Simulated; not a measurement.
Lu V, configuration [Xe] 4f12 5d1 (not the ground configuration). Method: scalar-relativistic Kohn-Sham, r2SCAN, spin-polarised, spherical densities, finite nucleus; open shells are filled with parallel spins first (spin-orbit coupling, left out, can overturn this in heavy ions); meta-GGA in the generalised Kohn-Sham scheme; Fermi nuclear charge, rms radius 5.37 fm; computed with a radial shooting solver on a logarithmic mesh with Libxc functionals.

Radial electron density D(r) = 4 pi r^2 rho(r):

r (bohr)  D(r) (e/bohr)   spin D(r)
0.001247          9.026  -0.0000116
0.001663          13.92  -0.0000179
0.002218          21.05  -0.0000273
0.002958          30.99  -0.0000408
0.003914          43.64  -0.0000594
0.005221          59.27  -0.0000868
0.006963          75.75   -0.000129
0.009213          89.25   -0.000197
0.01229           96.21   -0.000328
0.01639           93.94   -0.000566
0.02186           86.96   -0.000899
0.02892           87.19   -0.000958
0.03858           103.7    0.000745
0.05145           125.5     0.00805
0.06808           126.0      0.0268
0.0908            104.8      0.0674
0.1211            101.5       0.155
0.1615            117.1       0.385
0.2137            96.70       0.945
0.285             59.31        2.01
0.3802            63.08        3.13
0.503             64.16        3.26
0.6709            37.88        2.35
0.8948            19.75        1.44
1.193             12.63        1.04
1.579             6.120       0.816
2.106             1.628       0.453
2.809            0.2414       0.137
3.717           0.02277      0.0194
4.957         0.0009128    0.000890

D(r) has 4 maxima, at r = 0.0132, 0.0594, 0.165, 0.446 bohr, and minima at 0.0252, 0.107, 0.314 bohr, inside which lie 1.91, 11.05, 29.63 electrons.

The run behind this needed 0.17 s of wall time on one thread (processor not recorded).
